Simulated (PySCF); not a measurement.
The geometry has C5v symmetry (within 0.05 Å) and had no frequency check at the DFT level, so a distortion to lower symmetry isn't ruled out.

B3LYP has the VWN-RPA correlation part, as in Gaussian. Delta-SCF ions had no search for a lower state. 

Cartesian coordinates (Å):
```xyz
23

Se    -1.0330     1.6723     0.9417
B      0.5683     1.6613    -0.4415
B     -0.5889    -1.4749     0.4647
B      0.9766    -0.8338     1.0435
B     -1.0959     0.9798    -1.0569
B      0.9137     0.9107     1.2703
B     -0.5372    -0.2348     1.7129
B      0.7472    -1.2096    -0.6812
B     -0.9137    -0.7688    -1.1455
B      0.4510     0.3088    -1.5618
B      1.6193     0.2686    -0.2089
B     -1.7792    -0.1921     0.2747
H      0.8879     2.7900    -0.6839
H     -0.9953    -2.5582     0.7835
H      1.6928    -1.4574     1.7773
H     -1.8376     1.6739    -1.6917
H      1.4535     1.5607     2.1194
H     -0.9226    -0.3151     2.8443
H      1.3159    -2.1301    -1.1996
H     -1.5530    -1.3458    -1.9814
H      0.7903     0.5044    -2.6962
H      2.7964     0.4354    -0.3732
H     -2.9566    -0.2452     0.4889
```
Charge 0, spin multiplicity 1.

### Question
What is the computed total energy, vertical electron affinity (Delta-SCF), HOMO, HOMO–LUMO gap, LUMO, vertical ionisation energy (Delta-SCF) and dipole moment (B3LYP-D3(BJ)/def2-SVPD // PBE0-D3(BJ)/def2-SVP in PySCF)?

### Answer

```yaml
total_energy: -72962.82 eV
vertical electron affinity (Delta-SCF): 0.46 eV
HOMO: -8.88 eV
HOMO–LUMO gap: 6.75 eV
LUMO: -2.14 eV
vertical ionisation energy (Delta-SCF): 10.61 eV
dipole_moment: 4.16 D
```
